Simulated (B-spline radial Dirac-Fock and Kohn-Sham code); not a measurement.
ΔSCF core binding energies without Breit or QED terms, calculated with an atomic code on a B-spline grid.

A sound run for the Sg atom in the configuration 1s2 2s2 2p6 3s2 3p6 3d10 4s2 4p6 4d10 4f14 5s2 5p6 5d10 5f14 6s2 6p6 6d4 7s2 (predicted ground configuration): The ground state converged in 12 iterations, with total energy -40723.70848 Ha, virial ratio 1.74211 and highest orbital energy -6.99 eV. ΔSCF binding energies: K (1s) 165970.6 eV, L3 (2p3/2) 24017.3 eV, M5 (3d5/2) 5310.1 eV.

A second run, with one unsound setting: The ground state had not converged after 74 iterations, with total energy -40723.70769 Ha, virial ratio 1.74223 and highest orbital energy -7.01 eV. ΔSCF binding energies: K (1s) 165970.6 eV, L3 (2p3/2) 24017.3 eV, M5 (3d5/2) 5310.1 eV (not all states converged, so these are not final).

```
iter   energy (Ha)        error
   1   -40718.21030596  6.86e+00
   2   -40722.25332928  4.27e-01
   3   -40722.43281412  4.07e-01
   4   -40722.58874284  3.88e-01
   5   -40722.72446258  3.71e-01
   6   -40722.84279164  3.54e-01
   7   -40722.94611525  3.38e-01
   8   -40723.03646090  3.23e-01
   9   -40723.11555862  3.09e-01
  17   -40723.48430502  2.21e-01
  25   -40723.61968205  1.61e-01
  33   -40723.67169348  1.18e-01
  41   -40723.69253323  8.73e-02
  49   -40723.70124868  6.46e-02
  57   -40723.70505772  4.82e-02
  65   -40723.70679679  3.61e-02
  73   -40723.70762415  2.71e-02
  74   -40723.70769191  2.62e-02
```

Task: Which fault fits the second run best?
A. spline order too low
B. functional not served
C. damping too heavy
D. nuclear radius in wrong units

Result: C. The input had damp = 0.97; ndamp = 100: damp is so close to 1 that the orbitals hardly move in each step.
